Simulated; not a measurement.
`B[AsH2]` + `B/C=N\BF` → `FB[AsH2]` + `BC=NB`  (redistribution)

Gas-phase electronic energies from the program, PBE0-D4/def2-TZVP geometries. CBS: MP2 limit from def2 TZ/QZ plus the TZ coupled-cluster correction, frozen cores. DFT in def2-TZVPP. B3LYP here is the variant with VWN-RPA as its local correlation; programs differ in this. HSE06 is defined as in plane-wave codes. For As outer-core shells are correlated without core-valence functions, which leaves a few kJ/mol of doubt a bond. Scalar relativity is left out up to krypton. Each species was taken in one conformer, which may not be the lowest. Close contacts that the SMILES don't draw, and that count in the energies: N···B 1.97 Å in `B/C=N\BF`.

`B[AsH2]`:

```xyz
6

B     0.785   -0.321   -0.388
As   -0.938    0.618   -0.131
H     1.807    0.269   -0.210
H     0.793   -1.411   -0.873
H    -1.781   -0.502    0.436
H    -0.666    1.346    1.165
```

`B/C=N\BF`:

```xyz
9

B     0.202    1.223   -0.338
C    -0.656    0.762    0.848
N    -0.434   -0.432    0.531
B     0.211   -1.448   -0.182
F    -0.431   -2.079   -1.162
H     1.375    1.355   -0.154
H    -0.310    1.365   -1.406
H    -1.255    1.061    1.708
H     1.298   -1.808    0.156
```

`FB[AsH2]`:

Cartesian coordinates in Å:
```
F 0.729 -1.658 0.588
B 0.145 -0.845 -0.272
As -0.863 0.784 0.395
H 0.151 -1.162 -1.429
H -0.338 1.687 -0.704
H 0.176 1.193 1.422
```

`BC=NB`:

Cartesian coordinates in Å:
```
B 1.046 0.439 1.373
C 0.246 -0.624 0.557
N -0.397 -0.309 -0.478
B -1.074 0.059 -1.576
H 1.638 0.118 2.360
H 1.051 1.568 0.991
H 0.219 -1.677 0.864
H -2.214 0.407 -1.458
H -0.514 0.020 -2.634
```

```
             level  ΔE (kJ/mol)  difference from CCSD(T)/CBS
       LDA (SPW92)        -24.8                         -1.0
            PBE-D4        -30.2                         -6.4
         revPBE-D4        -29.4                         -5.6
           BLYP-D4        -39.9                        -16.1
            B97M-V        -29.0                         -5.2
           PBE0-D4        -25.9                         -2.1
          B3LYP-D4        -35.9                        -12.1
        r2SCANh-D4        -24.9                         -1.1
        r2SCAN0-D4        -23.4                          0.4
          BHLYP-D4        -33.1                         -9.3
      CAM-B3LYP-D4        -33.6                         -9.8
           ωB97X-V        -26.4                         -2.6
           ωB97M-V        -25.8                         -2.0
            B2PLYP        -29.7                         -5.9
          PBE-QIDH        -19.2                          4.6
               PBE        -31.6                         -7.8
            revPBE        -34.0                        -10.2
              BLYP        -43.1                        -19.3
              PBE0        -27.0                         -3.2
             B3LYP        -38.1                        -14.3
           r2SCANh        -25.2                         -1.4
             HSE06        -27.1                         -3.3
             BHLYP        -34.6                        -10.8
           LC-ωPBE        -23.9                         -0.1
RPA@PBE/def2-TZVPP        -22.5                          1.3
       HF/def2-SVP        -37.6                        -13.8
      MP2/def2-SVP        -20.5                          3.3
     CCSD/def2-SVP        -30.8                         -7.0
  CCSD(T)/def2-SVP        -28.7                         -4.9
     HF/def2-TZVPP        -36.5                        -12.7
    MP2/def2-TZVPP        -15.7                          8.1
SCS-MP2/def2-TZVPP        -22.0                          1.8
   CCSD/def2-TZVPP        -25.9                         -2.1
CCSD(T)/def2-TZVPP        -23.3                          0.5
     HF/def2-QZVPP        -36.2                        -12.4
    MP2/def2-QZVPP        -15.8                          8.0
SCS-MP2/def2-QZVPP        -22.1                          1.7
      HF/CBS(def2)        -36.1                        -12.3
     MP2/CBS(def2)        -16.1                          7.7
    CCSD/CBS(def2)        -26.4                         -2.6
       CCSD(T)/CBS        -23.8                            0
```

Q: What do rigid-rotor, harmonic-oscillator terms from PBE0-D4/def2-TZVP frequencies (298.15 K, 1 bar) make of the CCSD(T)/CBS value? (An estimate is asked.)

A: Computed: ΔZPE = +0.4 kJ/mol, ΔH = -23.2 kJ/mol, ΔS = 4 J/(mol·K), ΔG = -24.4 kJ/mol.

Largest T1 diagnostic among the species: 0.017.

From PBE to PBE0 (25 % exact exchange), in def2-TZVPP and without D4, ΔE moves by +4.6 kJ/mol. At CCSD(T), def2-SVP lies −5.0 kJ/mol from the extrapolated value and def2-TZVPP +0.4 kJ/mol. Leaving LDA and LC-ωPBE aside and taking each functional with its dispersion term where it has one, the values spread over 20.7 kJ/mol, from BLYP-D4 to PBE-QIDH. LDA lies +6.8 kJ/mol from PBE without D4.

CCSD(T)/CBS has its own doubt, a few kJ/mol and more with outer-core shells, so smaller differences from it don't rank the levels.

Wall-clock times of runs on species here (6 to 9 atoms): revPBE-D4/def2-TZVPP single point (4 runs), 1.2 to 2 s each; PBE-D4/def2-TZVPP single point (4 runs), 1.3 to 2.5 s each; CAM-B3LYP-D4/def2-TZVPP single point (4 runs), 1.7 to 3.1 s each; r2SCAN0-D4/def2-TZVPP single point (4 runs), 2.7 to 4.2 s each; MP2/def2-QZVPP single point (4 runs), 8 to 20 s each; PBE0-D4/def2-TZVP vibrational analysis (4 runs), 31 s to 2 min each. They ran on 2 threads of various AMD EPYC and Arm Neoverse processors. The hosts were shared, so the times are rough. The program was a development build.
